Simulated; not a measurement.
Starting geometry of a relaxation: S3Si2, start arrangement: trapezoid, atoms in the order Si-S-S-S-Si.

```xyz
5

Si    -2.1785    -0.7581     0.0000
S     -1.0892     1.1372     0.0000
S      0.0000    -0.7581     0.0000
S      1.0892     1.1372     0.0000
Si     2.1785    -0.7581     0.0000
```
Charge 0, spin multiplicity 1.

### Question
Does this structure survive relaxation with PBE-D3(BJ)/def2-TZVP, restricted, and what comes out?

### Answer
After 11 energy evaluations the energy has fallen by 6.58 eV and the atoms rearrange to a network that is planar, 5 bonds (3 S with 2 neighbours, 2 Si with 2 neighbours). Against the start: No longer counted as bonds: S2–S3 (2.19 → 3.32 Å), S3–S4 (2.19 → 3.32 Å). The end point (C2v): minimum.

Final geometry:
Bond lengths (Å): Si1–S2 2.124, Si1–S3 2.165, S2–S4 2.106, S3–Si5 2.165, S4–Si5 2.124; angles (°): S2–Si1–S3 101.6, Si1–S2–S4 111.2, Si1–S3–Si5 114.4, S2–S4–Si5 111.2, S3–Si5–S4 101.6.

The multiplicity was held at 1; other spin states were not compared, and one may lie lower. Bonds are judged by distance (1.2 times the sum of covalent radii, 1.32 for bridging hydrogen, 1.5 where pieces are held stiffly; atoms across a flat four-ring of two O, N, S or halogen bridges, and doubly bridged s-block atoms, are not joined).
